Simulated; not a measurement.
Input:

Input:
```yaml
crystal:
  periodic: [false, false, false]
  atoms:
    - {symbol: In, position_ang: [0.77967046, 0.38191911, 0.25390237]}
    - {symbol: I, position_ang: [-0.74758679, 1.64310339, -1.66557149]}
    - {symbol: I, position_ang: [0.02675938, -1.99619842, 1.43083156]}
basis:
  gaussian:
    orbitals: STO-3G
magnetization: {spin_polarized: true, initial_magnetization: 1}
correlation: {method: ccsd_t, electrons: outside_noble_gas}
```

Problem. What final total energy does it print?

Solution. -19384.42036 Eh (CCSD(T)/STO-3G). The basis has 81 functions.

It need not be the lowest isomer of its formula.
